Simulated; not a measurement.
A structure relaxed at PBE0-D4/def2-TZVP, charge 0, multiplicity 1:

```xyz
11

Si   -1.3756    1.3261    0.7687
Si    0.4682    0.2353   -0.1293
Cl    2.0333    1.5504   -0.3890
C     0.9226   -1.5363   -0.0476
N     0.2211   -1.0138   -1.2628
H    -2.4327    0.3215    1.0468
H    -0.9753    2.0055    2.0273
H    -1.8739    2.3353   -0.2012
H     1.9857   -1.7554   -0.1482
H     0.3758   -2.3018    0.4973
H     0.6506   -1.1667   -2.1620
```

Task: Give its formula and SMILES.

Result: CH6ClNSi2, `[SiH3][Si]1(Cl)CN1`.

Task: Summarise the bond lengths by kind.

Result: 1 × Si–Si 2.323 Å; 3 × H–Si 1.485 to 1.486 Å; 1 × Cl–Si 2.061 Å; 1 × C–Si 1.831 Å; 1 × N–Si 1.705 Å; 1 × C–N 1.497 Å; 2 × C–H 1.087 to 1.090 Å; 1 × H–N 1.008 Å.

Computed with an electronic-structure code.

Wall-clock time of a run on this molecule (11 atoms): PBE0-D4/def2-TZVP relaxation, 34 s. It ran on 4 threads of Intel Xeon Platinum 8488C. The host was shared, and the program was a development build.
